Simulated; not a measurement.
`C=N[CH](F)[GeH3]` and `C=NC(F)[SiH2]N` differ in one atom or group.

PBE0-D4/def2-TZVP geometries, multiplicity 1. Each molecule was computed in one conformer, which needn't be the lowest.

Scalar relativity is left out up to krypton.

```csv
property,`C=N[CH](F)[GeH3]`
HOMO energy (ωB97M-V/def2-TZVPP) / eV,-10.12
LUMO energy (B3LYP/def2-TZVPP) / eV,-1.30
HOMO–LUMO gap (PBE/def2-TZVPP) / eV,4.33
LUMO energy (ωB97M-V/def2-TZVPP) / eV,1.13
LUMO energy (PBE/def2-TZVPP) / eV,-2.11
HOMO energy (PBE/def2-TZVPP) / eV,-6.45
```

Task: What does the change do to each property? (Estimate.)

Result: the program gave:
```json
{"property": "HOMO energy (ωB97M-V/def2-TZVPP) / eV", "`C=NC(F)[SiH2]N`": "-9.63", "shift": "0.49"}
{"property": "LUMO energy (B3LYP/def2-TZVPP) / eV", "`C=NC(F)[SiH2]N`": "-0.80", "shift": "0.50"}
{"property": "HOMO–LUMO gap (PBE/def2-TZVPP) / eV", "`C=NC(F)[SiH2]N`": "4.48", "shift": "0.15"}
{"property": "LUMO energy (ωB97M-V/def2-TZVPP) / eV", "`C=NC(F)[SiH2]N`": "1.60", "shift": "0.47"}
{"property": "LUMO energy (PBE/def2-TZVPP) / eV", "`C=NC(F)[SiH2]N`": "-1.58", "shift": "0.53"}
{"property": "HOMO energy (PBE/def2-TZVPP) / eV", "`C=NC(F)[SiH2]N`": "-6.06", "shift": "0.39"}
```

B3LYP here is the variant with VWN-RPA as its local correlation; programs differ in this.

Positive LUMOs are unbound, so they and the gaps depend on the basis.

Wall times of runs on species here (11 to 13 atoms): PBE0-D4/def2-TZVPP single point (2 runs), 1.6 to 1.7 s each on 2 to 4 threads, plus one NVIDIA H100 GPU for one of the runs; PBE0-D4/def2-TZVP relaxation (2 runs), 31 s each on 2 to 4 threads, plus one NVIDIA H100 GPU for one of the runs. They ran on AMD EPYC 7R13 or Intel Xeon 6975P-C. The hosts and some GPUs were shared, so the times are rough. The program was a development build.
